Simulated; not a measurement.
Reactions of `F[SiH2]S[SiH](F)F`.

Calculated with an electronic-structure code (gas phase, PBE0-D4/def2-TZVP geometries, no zero-point term in ΔE). CBS: MP2 limit from def2 TZ/QZ plus the TZ coupled-cluster correction, frozen cores. This one scheme is used for every species, atoms too. Functionals use def2-TZVPP. No spin–orbit coupling; open shells (•) take unrestricted orbitals. Spin–orbit coupling would lower the free atoms: a little for F. Elements past krypton have def2 core potentials. Bonds to Ge, In, Se are less sure, by a few kJ/mol each and by 10 to 20 or more in all where they break to atoms, as the def2 sets lack core-valence functions. Scalar relativity is left out up to krypton. Each species was taken in one conformer, which may not be the lowest.

```
                                                                             reaction  CCSD(T)/CBS(def2) (eV)
                              `F[SiH2]S[SiH](F)F` + `BN` → `BN[SiH2]F` + `F[SiH](F)S`                       ?
        `F[SiH2]S[SiH](F)F` + `[SiH3][SiH2]S` → `F[SiH2][SiH2]S` + `F[SiH](F)S[SiH3]`                       ?
`F[SiH2]S[SiH](F)F` + `O[SiH](F)[SiH2]Cl` → `O[SiH](F)[SiH2]F` + `F[SiH](F)S[SiH2]Cl`                    0.15
                                   `F[SiH2]S[SiH](F)F` + H₂ → `F[SiH2]S[SiH2]F` + H–F                    1.32
                                         `F[SiH2]S[SiH](F)F` → F• + `F[SiH]S[SiH2]F`•                    7.01
                            `F[SiH2]S[SiH](F)F` + `CBO` → `CBO[SiH2]F` + `F[SiH](F)S`                       ?
          `F[SiH2]S[SiH](F)F` + `O[SiH2][SeH]` → `F[SiH](F)[SeH]` + `O[SiH2]S[SiH2]F`                   -0.03
                        `F[SiH2]S[SiH](F)F` + `FCCF` → `F[SiH](F)S[SiH3]` + `FCC(F)F`                    1.93
    `F[SiH2]S[SiH](F)F` + `C[SiH2]O[SiH2]O` → `O[SiH2]O[SiH](F)F` + `C[SiH2]S[SiH2]F`                   -0.35
    `F[SiH2]S[SiH](F)F` + `[Cl][InH][GeH3]` → `F[SiH](F)S[SiH2]Cl` + `[F][InH][GeH3]`                    0.98
```

(1) Fill in the missing values. (Estimate.)

Largest T1 diagnostic: 0.015, for `[F][InH][GeH3]`.

Answers

(1) Computed: `F[SiH2]S[SiH](F)F` + `BN` → `BN[SiH2]F` + `F[SiH](F)S`: +0.11 eV; `F[SiH2]S[SiH](F)F` + `[SiH3][SiH2]S` → `F[SiH2][SiH2]S` + `F[SiH](F)S[SiH3]`: +0.18 eV; `F[SiH2]S[SiH](F)F` + `CBO` → `CBO[SiH2]F` + `F[SiH](F)S`: -0.37 eV.

Wall times of runs on species here (2 to 13 atoms): PBE0-D4/def2-TZVPP single point (26 runs), 0.05 to 6.5 s each on 2 to 4 threads; PBE0-D4/def2-TZVP relaxation (26 runs), 0.15 s to 2.3 min each on 2 to 4 threads; CCSD(T)/def2-TZVPP single point (26 runs), 0.1 s to 4.6 min each on 2 to 4 threads, plus one NVIDIA H100 GPU for 2 of the runs; PBE0-D4/def2-TZVP vibrational analysis (21 runs), 0.15 s to 3.1 min each on 2 to 4 threads. They ran on various AMD EPYC, Arm Neoverse and Intel Xeon processors (where recorded). Some hosts and some GPUs were shared, and the program was a development build.
